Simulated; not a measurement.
A set of 12 reactions (ligand exchange), with CCSD(T)/CBS values in kJ/mol:

```csv
reaction,ΔE
`OC(O)(F)N[SiH3]` + `OBS` → `[SiH3]OBS` + `NC(O)(O)F`,-42.3
`[OH][GeH]([OH])[SiH3]` + `O[SiH3]` → `[OH][GeH]([OH])[O][SiH3]` + SiH₄,-62.3
`F[CH2][GeH2][GeH3]` + `OPO` → `O[P](O)[GeH3]` + `F[CH2][GeH3]`,30.9
`C[CH2][AlH][SH]` + `CNC` → `C[N](C)[AlH][SH]` + `CC`,-100.7
`N#[C][InH2]` + `B[SiH](F)S` → `B[SiH](F)[S][InH2]` + `C#N`,-97.2
`F[CH2][AlH][I]` + `O[SiH3]` → `F[CH2][AlH][O][SiH3]` + HI,-5.1
`B[Se]C=O` + `O[Si](O)(O)O` → `BO[Si](O)(O)O` + `O=C[SeH]`,-33.0
`[AlH2][O][SiH2][AlH2]` + `CCN` → `CC[NH][AlH2]` + `O[SiH2][AlH2]`,61.3
`O[SiH](F)[SiH2][SiH3]` + H₂Te → `O[SiH](F)[TeH]` + `[SiH3][SiH3]`,-65.4
`[NH2][SbH][SiH3]` + `O[Si](O)(Cl)Cl` → `O[Si](Cl)(Cl)O[SiH3]` + `[NH2][SbH2]`,-74.7
`F[CH2][GeH2][GeH3]` + `C[SiH2]O` → `C[SiH2][O][GeH3]` + `F[CH2][GeH3]`,-3.5
`B[SiH2]O` + `CN[SiH2]O` → `CN([SiH2]O)[SiH2]O` + BH₃,-95.0
```

Program: an electronic-structure code. Geometries: PBE0-D4/def2-TZVP. ΔE: electronic, gas phase. CBS: MP2 limit from def2 TZ/QZ plus the TZ coupled-cluster correction, frozen cores. This one scheme is used for every species. Functionals use def2-TZVPP. B3LYP here is the variant with VWN-RPA as its local correlation; programs differ in this. def2 core potentials past Kr. For Ge, I, In, Sb, Se, Te outer-core shells are correlated without core-valence functions, which leaves a few kJ/mol of doubt a bond. Scalar relativity is left out up to krypton. One conformer a species, not always the lowest. Close contacts that the SMILES don't draw, and that count in the energies: S···B 2.08 Å in `B[SiH](F)S`; S···B 2.09 Å in `B[SiH](F)[S][InH2]`.

Q: Give the mean, mean absolute and largest difference (level minus CCSD(T)/CBS, kJ/mol) for: PBE-D4, r2SCAN-D4, PBE0-D4, ωB97X-V, ωB97M-V, B2PLYP, PBE, r2SCAN, PBE0, B3LYP, MP2/def2-TZVPP, CCSD/def2-TZVPP, SCS-MP2/def2-QZVPP, HF/CBS(def2). (Estimate.)

A: Computed: 
```json
{"level": "PBE-D4", "mean": "8.4", "mean absolute": "11.1", "largest": "22.7"}
{"level": "r2SCAN-D4", "mean": "1.7", "mean absolute": "3.7", "largest": "9.3"}
{"level": "PBE0-D4", "mean": "6.3", "mean absolute": "7.4", "largest": "13.7"}
{"level": "ωB97X-V", "mean": "0.9", "mean absolute": "5.2", "largest": "21.1"}
{"level": "ωB97M-V", "mean": "0.4", "mean absolute": "3.9", "largest": "19.3"}
{"level": "B2PLYP", "mean": "-0.2", "mean absolute": "5.1", "largest": "21.5"}
{"level": "PBE", "mean": "10.3", "mean absolute": "12.7", "largest": "29.3"}
{"level": "r2SCAN", "mean": "2.2", "mean absolute": "4.0", "largest": "10.8"}
{"level": "PBE0", "mean": "7.9", "mean absolute": "8.8", "largest": "20.8"}
{"level": "B3LYP", "mean": "2.9", "mean absolute": "7.7", "largest": "32.3"}
{"level": "MP2/def2-TZVPP", "mean": "-2.5", "mean absolute": "4.2", "largest": "-10.9"}
{"level": "CCSD/def2-TZVPP", "mean": "-0.6", "mean absolute": "5.7", "largest": "18.2"}
{"level": "SCS-MP2/def2-QZVPP", "mean": "-3.9", "mean absolute": "5.8", "largest": "-10.8"}
{"level": "HF/CBS(def2)", "mean": "-6.0", "mean absolute": "17.2", "largest": "43.3"}
```

The largest T1 diagnostic in the set is 0.016, for `B[Se]C=O` (customary mark 0.02).

CCSD(T)/CBS is a level of theory with its own doubt, and the functionals carry their triple-zeta basis error, so these figures describe this set and don't rank the functionals.

Wall-clock times of runs on species here (2 to 15 atoms): PBE-D4/def2-TZVPP single point (45 runs), 0.3 to 14 s each on 2 to 4 threads, plus one NVIDIA H100 GPU for 3 of the runs; r2SCAN-D4/def2-TZVPP single point (45 runs), 0.6 to 14 s each on 2 to 4 threads, plus one NVIDIA H100 GPU for 3 of the runs; B97M-V/def2-TZVPP single point (39 runs), 0.85 to 26 s each on 2 to 4 threads, plus one NVIDIA H100 GPU for one of the runs; wB97M-V/def2-TZVPP single point (45 runs), 0.95 to 32 s each on 2 to 4 threads, plus one NVIDIA H100 GPU for 3 of the runs; PBE0-D4/def2-TZVP relaxation (45 runs), 1.3 s to 2.1 min each on 2 to 4 threads, plus one NVIDIA H100 GPU for 5 of the runs; PBE0-D4/def2-TZVP vibrational analysis (38 runs), 1.5 s to 6.4 min each on 2 to 4 threads. They ran on various AMD EPYC, Arm Neoverse and Intel Xeon processors (where recorded). Some hosts and some GPUs were shared, and the program was a development build.
